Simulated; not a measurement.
The numbers below are computed, except where a source is named.
All-electron atom: La II in [Kr] 4d10 5s1.5 5p6 5d2.5 (fractional occupations, a model configuration).

Code: a radial shooting solver on a logarithmic mesh with Libxc functionals. Model: scalar-relativistic Kohn-Sham, BLYP, spin-unpolarised, spherical densities, finite nucleus; Fermi nuclear charge, rms radius 4.855 fm.

Energy parts (eV):
part                      energy
total                 -231099.80
kinetic                244436.80
electron-nucleus      -558922.46
Hartree                 88928.19
exchange-correlation    -5542.33

Orbitals (lengths in bohr, moments of r in powers of bohr; <r^-3> diverges for s and p1/2; r(90%) holds 90 % of the orbital's charge):
[
 {"orbital": "1s", "occ.": "2", "eigenvalue (eV)": "-38759.49", "<r^4>": "1.918e-06", "<r^-3>": "-", "r(90%)": "0.0452"},
 {"orbital": "2s", "occ.": "2", "eigenvalue (eV)": "-6175.012", "<r^4>": "0.0003185", "<r^-3>": "-", "r(90%)": "0.166"},
 {"orbital": "2p", "occ.": "6", "eigenvalue (eV)": "-5535.716", "<r^4>": "0.0002325", "<r^-3>": "7489", "r(90%)": "0.153"},
 {"orbital": "3s", "occ.": "2", "eigenvalue (eV)": "-1324.957", "<r^4>": "0.01308", "<r^-3>": "-", "r(90%)": "0.419"},
 {"orbital": "3p", "occ.": "6", "eigenvalue (eV)": "-1120.799", "<r^4>": "0.01368", "<r^-3>": "1485", "r(90%)": "0.424"},
 {"orbital": "3d", "occ.": "10", "eigenvalue (eV)": "-827.2412", "<r^4>": "0.01146", "<r^-3>": "203.9", "r(90%)": "0.407"},
 {"orbital": "4s", "occ.": "2", "eigenvalue (eV)": "-271.8615", "<r^4>": "0.3387", "<r^-3>": "-", "r(90%)": "0.939"},
 {"orbital": "4p", "occ.": "6", "eigenvalue (eV)": "-205.4494", "<r^4>": "0.4454", "<r^-3>": "317.6", "r(90%)": "1.01"},
 {"orbital": "4d", "occ.": "10", "eigenvalue (eV)": "-109.3284", "<r^4>": "0.7569", "<r^-3>": "35.63", "r(90%)": "1.15"},
 {"orbital": "4f", "occ.": "0", "eigenvalue (eV)": "-9.6364", "<r^4>": "9.075", "<r^-3>": "3.733", "r(90%)": "2.00"},
 {"orbital": "5s", "occ.": "1.5", "eigenvalue (eV)": "-43.8787", "<r^4>": "10.75", "<r^-3>": "-", "r(90%)": "2.23"},
 {"orbital": "5p", "occ.": "6", "eigenvalue (eV)": "-27.2267", "<r^4>": "20.56", "<r^-3>": "47.12", "r(90%)": "2.62"},
 {"orbital": "5d", "occ.": "2.5", "eigenvalue (eV)": "-7.6329", "<r^4>": "161.8", "<r^-3>": "2.489", "r(90%)": "4.41"},
 {"orbital": "6s", "occ.": "0", "eigenvalue (eV)": "-7.7764", "<r^4>": "531.2", "<r^-3>": "-", "r(90%)": "5.93"},
 {"orbital": "6p", "occ.": "0", "eigenvalue (eV)": "-4.9288", "<r^4>": "1382", "<r^-3>": "4.800", "r(90%)": "7.54"}
]

The highest occupied level is 5d at -7.633 eV. The configuration is held as typed, so some empty levels lie below it. The density falls to 0.001 e/bohr^3 at r = 4.50 bohr. The electron density at the nucleus is 3.648e+05 e/bohr^3 (large components only).

Timing: the run behind this took 0.13 s of wall time on one thread (processor not recorded).
